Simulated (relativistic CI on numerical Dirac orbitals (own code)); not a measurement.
# Fr²⁺: sensitivity of the levels to the model

Base calculation: Dirac-Coulomb-Breit CI, KLI orbitals optimised for each configuration, model QED, valence Slater integrals scaled by 0.85, P86 correlation energy added to each configuration.

Configurations in the expansion (outside the closed core [Xe] 4f14 5d10): 6s²6p⁵, 6s²6p⁴6d, 6s6p⁶, 6s²6p⁴6f, 6s²6p⁴7s, 6s²6p⁴7p, 6s6p⁵6d, 6s²6p⁴5f, 6s²6p⁴8s, 6s²6p⁴7d, 6s²6p⁴8p, 6s²6p⁴5g, 6s²6p⁴8d. Double excitations out of closed p, d and f shells are left out; levels of such configurations are missing from the list, as are those of other unlisted configurations, and high levels can miss mixing partners.

Variants: (1) self-excluded LDA correlation estimate; (2) valence Slater integrals scaled by 0.75; (3) one mean potential for all configurations. Shifts of the energy above 6s²6p⁵ ²P°3/2, in cm⁻¹, for the lowest level and the first level of each name with at least 55 % of one term (blank where a level changes its place among those of its configuration and J or its character, or is not in the variant):

```csv
Level,Base,Δ(1),Δ(2),Δ(3)
6s²6p⁵ ²P°3/2,0.0,0.0,0.0,0.0
6s²6p⁵ ²P°1/2,40067.9,+1.6,+155.4,-277.7
6s²6p⁴6d ⁴D7/2,114641.0,+44.9,+672.6,+454.8
6s²6p⁴6d ⁴F9/2,117575.9,+41.1,+259.8,+462.1
6s²6p⁴7p ²P°1/2,146820.9,+1636.6,-130.2,+1656.4
6s²6p⁴7p ⁴D°7/2,147523.2,+1641.5,-105.5,+1773.8
6s²6p⁴6d ⁴D1/2,150535.1,+77.9,+1089.1,+798.9
6s²6p⁴5f ⁴F°7/2,155784.2,-240.7,+790.4,-464.5
6s²6p⁴5f ⁴F°9/2,156419.6,-242.1,+682.6,-492.2
6s²6p⁴7s ²P1/2,158329.4,+568.5,-166.4,+1613.6
6s²6p⁴5f ⁴G°11/2,159961.1,-254.2,+5.9,-586.8
6s²6p⁴5f ⁴D°1/2,161644.6,-178.8,-165.1,-425.4
6s²6p⁴6d ²F5/2,162019.3,+119.3,-354.6,+899.5
6s²6p⁴6d ²G7/2,163293.4,+48.7,-375.5,+743.4
6s²6p⁴6d ²G9/2,163764.8,+43.8,-184.8,+788.2
6s²6p⁴7s ²D3/2,164705.5,+510.8,-898.3,+1384.0
6s²6p⁴8s ⁴P5/2,176334.8,+2654.8,-210.7,+2382.3
```

Correlation outside the listed configurations is missing or only estimated: errors of thousands of cm⁻¹ between configurations and terms are usual at this charge. Rates and lifetimes follow the computed energies and can be off by large factors. The fine structure of a lone outer electron comes out too small, for d and f at times inverted, and misplaced configurations move strength between like terms.

Ionisation energy from the two ground configurations alone: base 30.18 eV; self-excluded LDA correlation estimate 30.34 eV; valence Slater integrals scaled by 0.75 30.22 eV. The NIST ASD value (semi-empirical) is 33.5 eV. The gap of more than 2 % comes from missing correlation, or from a tabulated value that is itself an estimate.

LS names give the leading component of a level, which can be under half, so a name can repeat, a term be missing and a line seem to break the LS rules.

Run times: 4 timed runs behind this needed 0.8 to 2.6 s of wall time each, on one thread of Arm Neoverse N1. The hosts were shared, so the times are rough.
